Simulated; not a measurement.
Consider the substitution at a C–O bond: `CCC(C)C(=O)OC` + `[AlH2][NH][AlH2]` → `C[N]([AlH2])[AlH2]` + `CCC(C)C(=O)O`.

Program: an electronic-structure code. Geometries: PBE0-D4/def2-TZVP. ΔE: electronic, gas phase. CCSD(T)/CBS adds triple-zeta CCSD(T) − MP2 to the extrapolated MP2 energy (def2 sets, frozen cores). Functionals use def2-TZVPP. HSE06 is defined as in plane-wave codes. One conformer a species, not always the lowest.

```csv
level,ΔE (kJ/mol)
LDA (SPW92),11.6
HSE06-D4,13.7
revPBE,15.3
BLYP,21.0
MP2/def2-TZVPP,15.7
CCSD/def2-TZVPP,18.8
SCS-MP2/def2-QZVPP,17.6
CCSD/CBS(def2),18.1
```

**Question.** What does CCSD(T)/CBS give? (Estimate.)

**Answer.** The calculation gave: +17.4 kJ/mol. The listed levels differ from it by -5.8, -3.7, -2.1, 3.6, -1.7, 1.4, 0.2, 0.7 kJ/mol.

Largest T1 diagnostic among the species: 0.013.

At CCSD(T), def2-SVP lies −3.0 kJ/mol from the extrapolated value and def2-TZVPP +0.7 kJ/mol. Leaving LDA and LC-ωPBE aside and taking each functional with its dispersion term where it has one, the values, not all of them listed here, spread over 9.1 kJ/mol, from revPBE-D4 to B97M-V. In def2-TZVPP, CCSD(T) changes the Hartree–Fock value by −10.1 kJ/mol (the triples alone add −0.7 kJ/mol) and MP2 changes it by −12.5 kJ/mol.

CCSD(T)/CBS has its own doubt, a few kJ/mol and more with outer-core shells, so smaller differences from it don't rank the levels.

Wall-clock times of runs on species here (8 to 20 atoms): PBE-D4/def2-TZVPP single point (4 runs), 1.8 to 4.1 s each on 2 threads, plus one NVIDIA H100 GPU for 2 of the runs; PBE0-D4/def2-TZVP vibrational analysis (2 runs), 60 s to 3.5 min each on 2 threads. They ran on various AMD EPYC, Arm Neoverse and Intel Xeon processors. The hosts and some GPUs were shared, and the program was a development build.
